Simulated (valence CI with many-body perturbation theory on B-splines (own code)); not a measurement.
**Hyperfine factors and g values of Lv⁹⁴⁺**

Calculated by valence CI with perturbative core correlation (CI+MBPT): four valence electrons over a frozen Dirac-Fock core [Ar], radial functions for each j: 7 s, 7 p, 8 d, 6 f, 4 g, 1 h, with the one-electron correlation potential Σ1 (screened to all orders), the two-electron term Σ2, the three-electron term Σ3, Breit, model QED; selected single and double excitations, second order for the rest, scaled by the run's own slope (own B-spline code, finite nucleus).

The last digits are not significant, and no measured levels were compared; by estimate large intervals hold to a few tenths of a per cent, small ones and those within an open d or f shell to about a per cent. Excitations out of the core, of the other parity, are not computed and may begin above about 448 eV (a cautious bound); beyond it only levels of the ground parity were kept, without lifetimes. Only levels of the ground parity were solved; by the run's estimate the other parity begins above the list, which can be wrong where configurations are misplaced. The start configuration was taken from a lighter ion of the sequence.

A/g_I is the dipole constant over the nuclear g factor μ/I (μ in nuclear magnetons, uniformly magnetised nucleus), B/Q the quadrupole constant per barn. Both hold the static response of the core; the bare values leave it out. Large factors of s and p1/2 electrons are usually good to 5 to 10 %; those of open d and f shells near neutrality can be off by tens of per cent, and small factors of p3/2, d and f electrons come from cancelling terms and can be off by a factor of two or in sign, in half-filled shells by more. B is blank for J = 1/2, where it vanishes, and for nearly pure S terms. Energies count from the lowest level. Levels with J = 0 are left out.

Levels are named by their leading jj configuration (3d3/2^4 stands for four electrons in 3d with j = 3/2), which in mixed levels can hold well under half, so a name can repeat and another be missing.

```csv
Level,E (eV),g,A/g_I (MHz),A/g_I bare,B/Q (MHz/b),B/Q bare
(3d3/2^3 3d5/2) J=1,576.82,1.471,-87400,-78700,76800,75200
(3d3/2^3 3d5/2) J=4,592.12,1.020,326000,332000,-36400,-41500
(3d3/2^3 3d5/2) J=2,604.33,1.136,219000,225000,430000,428000
(3d3/2^3 3d5/2) J=3,608.99,1.056,295000,301000,331000,328000
```

The run behind this needed 17 s on one thread of Intel Xeon at 2.3 GHz. The host was shared, so the time is rough.
